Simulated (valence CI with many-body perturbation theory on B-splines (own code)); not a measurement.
## E1 transitions of Md⁹⁶⁺

Level of theory: configuration interaction combined with many-body perturbation theory (CI+MBPT): three valence electrons over a frozen Dirac-Fock core [He], a basis of 11 s, 11 p, 10 d, 8 f, 5 g, 2 h functions for each j, with the one-electron correlation potential Σ1 (screened to all orders), the two-electron term Σ2, the three-electron term Σ3, Breit, model QED; selected single and double excitations, second order for the rest, scaled by the run's own slope (own B-spline code, finite nucleus).

The last digits are not significant, and no measured levels were compared; by estimate large intervals hold to a few tenths of a per cent, small ones and those within an open d or f shell to about a per cent.

Lines 101 to 150 of 564 in falling wavelength, among levels below 2655.5 Ry, chosen from the strongest by gf and those to the six lowest levels. Wavelengths and rates use the calculated energies. Electric multipoles are in the length gauge with retardation, E1 and E2 with the static RPA response of the core. Weak lines are less certain than strong ones. Lines between different terms over intervals too small for the method are left out, as are lines whose strength nearly cancels. The highest levels of a list are the least certain.

Levels are named by their leading jj configuration (3d3/2^4 stands for four electrons in 3d with j = 3/2), which in mixed levels can hold well under half, so a name can repeat and another be missing. Letters in brackets count levels of one name in rising energy.

```tsv
λ vac (Å)	Upper	Lower	A (s⁻¹)	S (a.u.) with core polarisation	S without
6.147	(2s 2p3/2 3d3/2) J=3/2 [a]	(2s 2p3/2 3p1/2) J=3/2 [a]	1.25e+13	5.72e-03	5.72e-03
6.147	(2p1/2 2p3/2 3d3/2) J=5/2 [a]	(2p1/2 2p3/2 3p1/2) J=5/2	6.82e+12	4.69e-03	4.69e-03
6.125	(2s 2p1/2 3d3/2) J=3/2 [a]	(2s 2p1/2 3p1/2) J=1/2 [a]	2.61e+13	1.18e-02	1.18e-02
6.124	(2p1/2 2p3/2 3p3/2) J=3/2 [a]	(2p1/2 2p3/2 3s) J=3/2 [b]	2.15e+13	9.75e-03	9.76e-03
6.122	(2p1/2 2p3/2 3d3/2) J=5/2 [a]	(2p1/2 2p3/2 3p1/2) J=3/2 [a]	2.06e+13	1.40e-02	1.40e-02
6.117	(2s 2p1/2 4d5/2) J=5/2 [a]	(2s 2p3/2 3p1/2) J=3/2 [b]	6.52e+12	4.42e-03	4.42e-03
6.116	(2s 2p3/2 3d3/2) J=1/2 [a]	(2s 2p3/2 3p1/2) J=3/2 [a]	2.67e+13	6.03e-03	6.03e-03
6.114	(2p1/2 2p3/2 3d3/2) J=3/2 [a]	(2p1/2 2p3/2 3p1/2) J=3/2 [a]	1.03e+13	4.66e-03	4.66e-03
6.111	(2s 2p1/2 3d3/2) J=5/2	(2s 2p1/2 3p1/2) J=3/2	2.74e+13	1.85e-02	1.85e-02
6.103	(2s 2p3/2 3d3/2) J=1/2 [b]	(2s 2p3/2 3p1/2) J=1/2	2.39e+13	5.37e-03	5.37e-03
6.102	(2p1/2 2p3/2 3d3/2) J=3/2 [a]	(2p1/2 2p3/2 3p1/2) J=1/2	1.53e+13	6.85e-03	6.85e-03
6.101	(2s 2p1/2 3p3/2) J=3/2 [b]	(2s 2p1/2 3s) J=1/2 [b]	2.08e+13	9.34e-03	9.34e-03
6.100	(2p1/2 2p3/2 3p3/2) J=1/2 [a]	(2p1/2 2p3/2 3s) J=1/2	2.42e+13	5.43e-03	5.43e-03
6.098	(2p1/2 2p3/2 3d3/2) J=7/2	(2p1/2 2p3/2 3p1/2) J=5/2	2.77e+13	2.48e-02	2.48e-02
6.096	(2s 2p3/2 3p3/2) J=3/2 [a]	(2s 2p3/2 3s) J=3/2 [a]	3.08e+13	1.38e-02	1.38e-02
6.091	(2p1/2 2p3/2 3p3/2) J=3/2 [a]	(2p1/2 2p3/2 3s) J=1/2	8.58e+12	3.83e-03	3.83e-03
6.087	(2s 2p1/2 3p3/2) J=1/2	(2s 2p1/2 3s) J=1/2 [b]	3.15e+13	7.02e-03	7.02e-03
6.080	(2p1/2 2p3/2 3p3/2) J=7/2	(2p1/2 2p3/2 3s) J=5/2	3.92e+13	3.48e-02	3.48e-02
6.066	(2p1/2 2p3/2 3p3/2) J=5/2 [a]	(2p1/2 2p3/2 3s) J=3/2 [a]	3.91e+13	2.59e-02	2.59e-02
6.062	(2p1/2 2p3/2 3d3/2) J=1/2 [a]	(2p1/2 2p3/2 3p1/2) J=1/2	2.52e+13	5.54e-03	5.54e-03
6.060	(2s 2p3/2 3p3/2) J=5/2 [b]	(2s 2p3/2 3s) J=3/2 [b]	3.71e+13	2.44e-02	2.44e-02
6.050	(2s 2p1/2 3d3/2) J=3/2 [b]	(2s 2p1/2 3p1/2) J=3/2	1.20e+13	5.26e-03	5.26e-03
6.040	(2p1/2 2p3/2 3d3/2) J=5/2 [b]	(2p1/2 2p3/2 3p1/2) J=5/2	8.25e+12	5.38e-03	5.38e-03
6.034	(2p1/2^2 3p3/2) J=3/2	(2p1/2^2 3s) J=1/2	3.48e+13	1.51e-02	1.51e-02
6.012	(2s 2p3/2 3p3/2) J=7/2	(2s 2p3/2 3s) J=5/2	4.14e+13	3.56e-02	3.56e-02
6.011	(2s 2p3/2 3p3/2) J=5/2 [a]	(2s 2p3/2 3s) J=3/2 [a]	1.72e+13	1.11e-02	1.11e-02
5.995	(2p1/2 2p3/2 3p3/2) J=3/2 [b]	(2p1/2 2p3/2 3s) J=3/2 [b]	9.58e+12	4.08e-03	4.08e-03
5.984	(2s 2p3/2 3p3/2) J=1/2 [a]	(2s 2p3/2 3s) J=3/2 [a]	3.45e+13	7.29e-03	7.29e-03
5.984	(2p1/2 2p3/2 3p3/2) J=5/2 [b]	(2p1/2 2p3/2 3s) J=3/2 [b]	1.89e+13	1.20e-02	1.20e-02
5.971	(2s 2p3/2 3p3/2) J=3/2 [b]	(2s 2p3/2 3s) J=3/2 [b]	1.91e+13	8.01e-03	8.01e-03
5.963	(2p1/2 2p3/2 3p3/2) J=3/2 [b]	(2p1/2 2p3/2 3s) J=1/2	1.39e+13	5.82e-03	5.82e-03
5.962	(2s 2p1/2 3p3/2) J=3/2 [a]	(2s 2p1/2 3s) J=1/2 [a]	3.88e+13	1.62e-02	1.62e-02
5.959	(2s 2p3/2 3p3/2) J=3/2 [a]	(2s 2p3/2 3s) J=5/2	8.52e+12	3.56e-03	3.56e-03
5.958	(2s^2 3p3/2) J=3/2	(2s^2 3s) J=1/2	4.26e+13	1.78e-02	1.78e-02
5.956	(2s 2p1/2 3p3/2) J=5/2	(2s 2p1/2 3s) J=3/2	4.23e+13	2.65e-02	2.65e-02
5.946	(2p1/2 2p3/2 3p3/2) J=5/2 [b]	(2p1/2 2p3/2 3s) J=5/2	1.97e+13	1.23e-02	1.23e-02
5.927	(2s 2p1/2 3p3/2) J=3/2 [b]	(2s 2p1/2 3s) J=3/2	1.94e+13	8.00e-03	8.00e-03
5.925	(2s 2p3/2 3p3/2) J=3/2 [b]	(2s 2p3/2 3s) J=1/2	2.40e+13	9.84e-03	9.85e-03
5.918	(2p1/2 2p3/2 3p3/2) J=3/2 [b]	(2p1/2 2p3/2 3s) J=3/2 [a]	1.58e+13	6.48e-03	6.48e-03
5.904	(2s 2p3/2 3p3/2) J=1/2 [b]	(2s 2p3/2 3s) J=1/2	3.49e+13	7.09e-03	7.09e-03
5.877	(2s 2p3/2 3p3/2) J=5/2 [a]	(2s 2p3/2 3s) J=5/2	2.35e+13	1.41e-02	1.41e-02
5.864	(2p1/2 2p3/2 3p3/2) J=1/2 [b]	(2p1/2 2p3/2 3s) J=3/2 [b]	3.20e+13	6.37e-03	6.38e-03
4.747	(2p1/2^2 5p1/2) J=1/2	(2p1/2^2 4d3/2) J=3/2	3.39e+13	3.58e-03	3.58e-03
4.743	(2s 2p1/2 5s) J=3/2	(2s 2p1/2 4p3/2) J=3/2 [b]	2.37e+13	4.99e-03	4.99e-03
4.742	(2s 2p1/2 5p1/2) J=1/2 [a]	(2s 2p1/2 4d3/2) J=3/2 [a]	5.64e+13	5.94e-03	5.94e-03
4.741	(2s 2p1/2 5p1/2) J=3/2	(2s 2p1/2 4d3/2) J=5/2	4.18e+13	8.80e-03	8.80e-03
4.741	(2s 2p1/2 5s) J=3/2	(2s 2p1/2 4p3/2) J=5/2	7.95e+13	1.67e-02	1.67e-02
4.741	(2s^2 5p1/2) J=1/2	(2s^2 4d3/2) J=3/2	5.70e+13	5.99e-03	5.99e-03
4.740	(2p1/2^2 5s) J=1/2	(2p1/2^2 4p3/2) J=3/2	1.04e+14	1.10e-02	1.10e-02
4.738	(2s 2p1/2 5s) J=1/2 [a]	(2s 2p1/2 4p3/2) J=3/2 [a]	1.06e+14	1.12e-02	1.12e-02
```

Cost: the run behind this took 71 s of wall time on one thread of Arm Neoverse V2. The host was shared with other jobs.
